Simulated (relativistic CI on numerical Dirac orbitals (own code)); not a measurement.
# Line list: Electric-dipole lines, Rn⁷⁰⁺

Method of calculation: Dirac-Coulomb-Breit CI, orbitals from a KLI potential per configuration, model QED (radiative potential, 1s self-energy scaled to tabulated hydrogen-like ionisation energies), unscaled Slater integrals (own radial code, finite nucleus).

CI space (outside the closed core [Ne]): 3s2 3p4, 3s2 3p3 3d, 3s 3p5, 3p6, 3s 3p4 3d, 3s 3p3 3d2, 3p5 3d, 3s2 3p2 3d 4p, 3s2 3p3 4s, 3s 3p3 3d 4s, 3p5 4s, 3s2 3p3 4p, 3s2 3p2 3d2, 3s2 3p 3d3, 3s 3p2 3d3, 3s2 3p 3d2 4s, 3s2 3p 3d2 4p, 3p4 3d2, 3p3 3d3, 3p3 3d2 4s, 3p3 3d2 4p. Double excitations out of closed p, d and f shells are left out; levels of such configurations are missing from the list, as are those of other unlisted configurations, and high levels can miss mixing partners.

```csv
λ vac (Å),Lower,Upper,A (s⁻¹),gf,Branching (%)
11.280,3s2 3p2 3d2 3F_2 [11],3s2 3p 3d3 3D°_1 [131],1.85e+13,1.06e+00,69.7
11.384,3s2 3p3 3d 3D°_2 [3],3s2 3p2 3d2 3D_1 [63],1.55e+13,9.04e-01,61.9
11.416,3s2 3p2 3d2 1G_4 [17],3s2 3p 3d3 1F°_3 [189],1.81e+13,2.48e+00,86.0
11.455,3s2 3p2 3d2 3F_3 [15],3s2 3p 3d3 3D°_2 [181],1.76e+13,1.73e+00,88.1
11.465,3s2 3p3 3d 3F°_3 [6],3s2 3p2 3d2 3D_2 [64],1.77e+13,1.74e+00,92.0
11.485,3s2 3p3 3d 3D°_3 [9],3s2 3p2 3d2 3P_2 [112],1.91e+13,1.89e+00,93.6
11.486,3s2 3p3 3d 3F°_4 [7],3s2 3p2 3d2 3D_3 [104],1.84e+13,2.54e+00,98.5
11.494,3s2 3p2 3d2 1G_4 [17],3s2 3p 3d3 3F°_4 [185],1.85e+13,3.30e+00,79.0
11.522,3s2 3p3 3d 3F°_3 [6],3s2 3p2 3d2 3F_3 [62],2.26e+13,3.14e+00,96.7
11.535,3s2 3p3 3d 3D°_2 [3],3s2 3p2 3d2 3F_2 [61],1.01e+13,1.01e+00,69.7
11.547,3s2 3p3 3d 3D°_2 [8],3s2 3p2 3d2 3P_1 [106],1.94e+13,1.16e+00,97.0
11.561,3s2 3p3 3d 3D°_1 [10],3s2 3p2 3d2 1D_2 [115],1.52e+13,1.52e+00,84.3
11.564,3s2 3p4 3P_2 [1],3s2 3p3 3d 3S°_1 [32],1.47e+13,8.82e-01,97.1
11.606,3s2 3p3 3d 3D°_3 [9],3s2 3p2 3d2 3F_3 [109],1.37e+13,1.94e+00,74.4
11.609,3s2 3p3 3d 3D°_3 [9],3s2 3p2 3d2 3F_4 [108],1.23e+13,2.23e+00,78.1
11.630,3s2 3p3 3d 3D°_2 [8],3s2 3p2 3d2 1D_2 [103],1.22e+13,1.24e+00,92.2
11.632,3s2 3p3 3d 3F°_4 [7],3s2 3p2 3d2 3F_4 [97],1.74e+13,3.18e+00,99.2
11.641,3s2 3p3 3d 3D°_2 [8],3s2 3p2 3d2 3F_3 [101],1.05e+13,1.50e+00,86.7
11.655,3s2 3p4 3P_2 [1],3s2 3p3 3d 3D°_2 [31],1.48e+13,1.51e+00,100.0
11.661,3s2 3p4 1S_0 [2],3s2 3p3 3d 3D°_1 [33],1.38e+13,8.45e-01,66.2
11.676,3s2 3p3 3d 3D°_1 [10],3s2 3p2 3d2 3D_1 [110],1.50e+13,9.19e-01,89.7
11.706,3s2 3p3 3d 3F°_4 [7],3s2 3p2 3d2 1H_5 [94],6.91e+12,1.56e+00,94.1
11.767,3s2 3p2 3d2 3F_2 [11],3s2 3p 3d3 3F°_2 [120],1.50e+13,1.56e+00,99.6
11.776,3s2 3p4 3P_2 [1],3s2 3p3 3d 3D°_3 [30],9.63e+12,1.40e+00,99.9
12.008,3s2 3p3 3d 3D°_2 [3],3s 3p4 3d 3D_2 [59],6.62e+12,7.16e-01,49.5
12.109,3s2 3p3 3d 3D°_2 [3],3s2 3p2 3d2 5G_3 [56],5.67e+12,8.72e-01,88.0
12.137,3s2 3p3 3d 3D°_1 [4],3s 3p4 3d 3D_2 [59],6.50e+12,7.17e-01,48.5
12.146,3s2 3p2 3d2 1G_4 [17],3s2 3p 3d3 3I°_5 [178],6.92e+12,1.68e+00,90.5
12.429,3s2 3p2 3d2 3F_2 [11],3s 3p3 3d2 3G°_3 [117],9.85e+12,1.60e+00,98.5
25.685,3s2 3p4 3P_2 [1],3s2 3p3 3d 3D°_3 [9],1.11e+12,7.71e-01,100.0
```

Terms are leading LS components. Brackets give the number of a level in order of energy, since labels repeat. The list gives strong lines, with weight on those to low levels, without lines whose two gauges differ by over a factor of 2.5, among the lowest 200 of 3382 levels, so that lines to higher ones, which can be the strongest, are missing. Levels whose partners in the same complex of configurations lie outside the list can be far off, and so can their lines. Rates are taken at the computed energies, electric ones in the length gauge.

At this charge energies of transitions that change n are usually good to better than 1 %, and those within a shell (Δn = 0) to a few per cent.

LS names give the leading component of a level, which can be under half, so a name can repeat, a term be missing and a line seem to break the LS rules.

Cost: the calculation behind this needed 2.3 s of wall time on one thread of Intel Xeon Platinum 8375C (Ice Lake). The host was shared with other jobs, which can slow a run.
